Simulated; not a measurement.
A set of 12 reactions (ligand exchange), with CCSD(T)/CBS values in kJ/mol:

```
                                                                                        reaction      ΔE
                              `O[SiH2][Ga]1[CH2][S]1` + `OCS` → `O[SiH2]OCS` + `[CH2]1[S][GaH]1`   -95.9
                                    `[OH][SnH2][NH][SiH3]` + NH₃ → `[NH2][SnH2][OH]` + `N[SiH3]`    25.1
`FC([SiH3])B[SiH3]` + `[OH][In]([Cl])[O][SiH3]` → `[SiH3][O][In]([Cl])[O][SiH3]` + `BC(F)[SiH3]`  -113.7
                                                   `CC(C)[SiH](F)F` + H₂S → `F[SiH](F)S` + `CCC`   -61.0
                                     `N[SiH2][SiH2]F` + `O[SiH3]` → `N[SiH2]O[SiH3]` + `F[SiH3]`  -142.3
                                                         `CBC(C)Cl` + `O=CO` → `CBOC=O` + `CCCl`  -102.9
          `[SiH3]C#CS[SiH3]` + `[NH2][In]([OH])[SH]` → `[NH2][In]([SH])[O][SiH3]` + `C#CS[SiH3]`   -65.6
                                  `FC([SiH3])SS` + `[OH][Ge][Cl]` → `[SiH3][O][Ge][Cl]` + `FCSS`  -113.4
                                   `CO[SiH](C)[GeH3]` + `OC[TeH]` → `OC[Te][GeH3]` + `CO[SiH2]C`   -49.6
                                         `O=COC[SiH2]S` + `[SiH3]S` → `[SiH3]S[SiH2]S` + `COC=O`   -87.8
                   `F[SiH](Cl)[NH][GeH3]` + `N[SiH](O)F` → `O[SiH](F)[NH][GeH3]` + `N[SiH](F)Cl`     3.1
                                             `B[SiH2]O[SiH2]F` + `SS` → `F[SiH2]SS` + `B[SiH2]O`    69.1
```

Isolated molecules relaxed with PBE0-D4/def2-TZVP; ΔE leaves out vibrations. CCSD(T)/CBS is the MP2 limit (def2-TZVPP, def2-QZVPP) plus CCSD(T) − MP2 in def2-TZVPP, frozen cores. This one scheme is used for every species. DFT in def2-TZVPP. B3LYP here is the variant with VWN-RPA as its local correlation; programs differ in this. Elements past krypton have def2 core potentials. For Ga, Ge, In, Sn, Te outer-core shells are correlated without core-valence functions, which leaves a few kJ/mol of doubt a bond. Scalar relativity is left out up to krypton. Each species was taken in one conformer, which may not be the lowest. Close contacts that the SMILES don't draw, and that count in the energies: Cl···B 2.30 Å in `CBC(C)Cl`.

Problem. Give the mean, mean absolute and largest difference (level minus CCSD(T)/CBS, kJ/mol) for: PBE-D4, PBE0-D4, ωB97X-V, ωB97M-V, PBE, r2SCAN, PBE0, B3LYP, HF/def2-TZVPP, CCSD/def2-TZVPP, CCSD(T)/def2-TZVPP, MP2/def2-QZVPP, SCS-MP2/def2-QZVPP, MP2/CBS(def2). (An estimate is asked.)

Solution. The program gave:
```csv
level,mean,mean absolute,largest
PBE-D4,9.3,13.7,33.3
PBE0-D4,5.0,8.4,19.7
ωB97X-V,0.1,2.5,-7.4
ωB97M-V,-0.5,2.4,-9.4
PBE,8.5,14.1,30.7
r2SCAN,1.7,4.7,11.0
PBE0,4.2,8.4,19.0
B3LYP,-0.7,5.0,-9.9
HF/def2-TZVPP,-13.4,18.9,-46.0
CCSD/def2-TZVPP,-1.3,4.3,7.8
CCSD(T)/def2-TZVPP,0.3,1.8,-5.7
MP2/def2-QZVPP,-3.4,4.4,-9.1
SCS-MP2/def2-QZVPP,-4.8,5.6,-15.3
MP2/CBS(def2),-3.2,4.4,-9.9
```

The largest T1 diagnostic in the set is 0.016, for `O=CO` (customary mark 0.02).

CCSD(T)/CBS is a level of theory with its own doubt, and the functionals carry their triple-zeta basis error, so these figures describe this set and don't rank the functionals.

Wall-clock times of runs on species here (3 to 15 atoms): PBE0-D4/def2-TZVPP single point (48 runs), 0.25 to 18 s each on 2 to 8 threads, plus one NVIDIA H100 GPU for 2 of the runs; wB97X-V/def2-TZVPP single point (48 runs), 0.45 to 36 s each on 2 to 8 threads, plus one NVIDIA H100 GPU for 2 of the runs; wB97M-V/def2-TZVPP single point (48 runs), 0.7 to 50 s each on 2 to 8 threads, plus one NVIDIA H100 GPU for 2 of the runs; CCSD(T)/def2-QZVPP single point (8 runs), 8 s to 8 min each on 2 to 4 threads, plus one NVIDIA H100 GPU for 2 of the runs; PBE0-D4/def2-TZVP relaxation (48 runs), 0.6 s to 3.7 min each on 2 to 8 threads, plus one NVIDIA H100 GPU for 5 of the runs; PBE0-D4/def2-TZVP vibrational analysis (35 runs), 2.9 s to 4.5 min each on 2 to 8 threads, plus one NVIDIA H100 GPU for 2 of the runs. They ran on various AMD EPYC, Arm Neoverse and Intel Xeon processors (where recorded). Some hosts and some GPUs were shared, so the times are rough. The program was a development build.
